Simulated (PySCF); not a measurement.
Isomers of C3H9NO3Si2, mass 163.012 u with the commonest isotopes. The calculation used PBE0/pcSseg-1 in PySCF (dipole) on a GFN2-xTB geometry, gas phase. One conformer each, none proved a minimum here; rigid rotors.

**Question.** Order these by rotational constant C, largest first.
A. `[NH2:1][C:2](=[O:3])[Si@@H:4]1[CH2:5][C@H:6]1[SiH:7]([OH:8])[OH:9]` with H–N1–C2–O3 -1° and -179°, N1–C2–Si4–C5 31°, C5–C6–Si7–O8 167°, C6–Si7–O8–H 156°, C6–Si7–O9–H 57°
B. `[CH3:1]/[C:2]([CH:3]=[O:4])=[N:5]/[Si@H:6]([OH:7])[O:8][SiH3:9]` with C1–C2–C3–O4 -171°, C2–N5–Si6–O7 -74°, N5–Si6–O7–H 74°, N5–Si6–O8–Si9 110°
C. `[NH2:1][Si@@H:2]([SiH3:3])[C:4](=[O:5])[CH2:6][O:7][CH:8]=[O:9]` with H–N1–Si2–Si3 -40° and -177°, N1–Si2–C4–O5 -22°, Si2–C4–C6–O7 -38°, C4–C6–O7–C8 80°, C6–O7–C8–O9 -3°
D. `[CH2:1]=[N:2][CH2:3][SiH2:4][Si@H:5]([OH:6])[C:7](=[O:8])[OH:9]` with C1–N2–C3–Si4 -112°, N2–C3–Si4–Si5 -45°, C3–Si4–Si5–O6 10°, Si4–Si5–O6–H 12°, Si4–Si5–C7–O8 55°

**Answer.** C (727.5 MHz), D (572.5 MHz), B (533.1 MHz), A (492.2 MHz).

**Question.** Order these by radius of gyration √(Σ m r²/M), smallest first.
A. `[CH3:1]/[C:2]([CH:3]=[O:4])=[N:5]/[Si@H:6]([OH:7])[O:8][SiH3:9]` with C1–C2–C3–O4 -171°, C2–N5–Si6–O7 -74°, N5–Si6–O7–H 74°, N5–Si6–O8–Si9 110°
B. `[CH2:1]=[N:2][CH2:3][SiH2:4][Si@H:5]([OH:6])[C:7](=[O:8])[OH:9]` with C1–N2–C3–Si4 -112°, N2–C3–Si4–Si5 -45°, C3–Si4–Si5–O6 10°, Si4–Si5–O6–H 12°, Si4–Si5–C7–O8 55°
C. `[NH2:1][C:2](=[O:3])[Si@@H:4]1[CH2:5][C@H:6]1[SiH:7]([OH:8])[OH:9]` with H–N1–C2–O3 -1° and -179°, N1–C2–Si4–C5 31°, C5–C6–Si7–O8 167°, C6–Si7–O8–H 156°, C6–Si7–O9–H 57°
D. `[CH:1]#[C:2][Si:3]([OH:4])([OH:5])[O:6][SiH2:7][NH:8][CH3:9]` with C2–Si3–O4–H 84°, C2–Si3–O5–H 68°, C2–Si3–O6–Si7 126°, Si3–O6–Si7–N8 -166°, O6–Si7–N8–C9 -176°
E. `[NH2:1][Si@@H:2]([SiH3:3])[C:4](=[O:5])[CH2:6][O:7][CH:8]=[O:9]` with H–N1–Si2–Si3 -40° and -177°, N1–Si2–C4–O5 -22°, Si2–C4–C6–O7 -38°, C4–C6–O7–C8 80°, C6–O7–C8–O9 -3°

**Answer.** E (2.192 Å), B (2.427 Å), A (2.452 Å), D (2.516 Å), C (2.595 Å).

**Question.** Order these by rotational constant B, largest first.
A. `[CH3:1]/[C:2]([CH:3]=[O:4])=[N:5]/[Si@H:6]([OH:7])[O:8][SiH3:9]` with C1–C2–C3–O4 -171°, C2–N5–Si6–O7 -74°, N5–Si6–O7–H 74°, N5–Si6–O8–Si9 110°
B. `[NH2:1][Si@@H:2]([SiH3:3])[C:4](=[O:5])[CH2:6][O:7][CH:8]=[O:9]` with H–N1–Si2–Si3 -40° and -177°, N1–Si2–C4–O5 -22°, Si2–C4–C6–O7 -38°, C4–C6–O7–C8 80°, C6–O7–C8–O9 -3°
C. `[NH2:1][C:2](=[O:3])[Si@@H:4]1[CH2:5][C@H:6]1[SiH:7]([OH:8])[OH:9]` with H–N1–C2–O3 -1° and -179°, N1–C2–Si4–C5 31°, C5–C6–Si7–O8 167°, C6–Si7–O8–H 156°, C6–Si7–O9–H 57°
D. `[CH2:1]=[N:2][CH2:3][SiH2:4][Si@H:5]([OH:6])[C:7](=[O:8])[OH:9]` with C1–N2–C3–Si4 -112°, N2–C3–Si4–Si5 -45°, C3–Si4–Si5–O6 10°, Si4–Si5–O6–H 12°, Si4–Si5–C7–O8 55°
E. `[CH:1]#[C:2][Si:3]([OH:4])([OH:5])[O:6][SiH2:7][NH:8][CH3:9]` with C2–Si3–O4–H 84°, C2–Si3–O5–H 68°, C2–Si3–O6–Si7 126°, Si3–O6–Si7–N8 -166°, O6–Si7–N8–C9 -176°

**Answer.** B (1021 MHz), A (638.3 MHz), D (618.4 MHz), E (593.6 MHz), C (516.3 MHz).

```csv
SMILES,point group,Ia (u·Å²),Ib (u·Å²),Ic (u·Å²),κ,μa (D),μb (D),μc (D)
C/C(C=O)=N/[Si@H](O)O[SiH3],C1,220.16,791.76,948.02,-0.88,3.99,0.97,0.50
C#C[Si](O)(O)O[SiH2]NC,C1,253.96,851.44,958.28,-0.91,0.06,0.59,1.56
N[Si@@H]([SiH3])C(=O)COC=O,C1,377.35,495.07,694.69,-0.04,1.58,0.40,0.92
C=NC[SiH2][Si@H](O)C(=O)O,C1,220.90,817.23,882.71,-0.95,2.91,1.43,1.26
NC(=O)[Si@@H]1C[C@H]1[SiH](O)O,C1,190.39,978.78,1026.78,-0.98,2.19,3.13,1.98
```

Run times: 5 timed runs behind this (PBE0/pcSseg-1 NMR shielding; inputs of 18 atoms) needed 44 to 91 s of wall time each (median 77 s), on one thread of Arm Neoverse N1 or Arm Neoverse V1. The hosts were shared with other jobs.
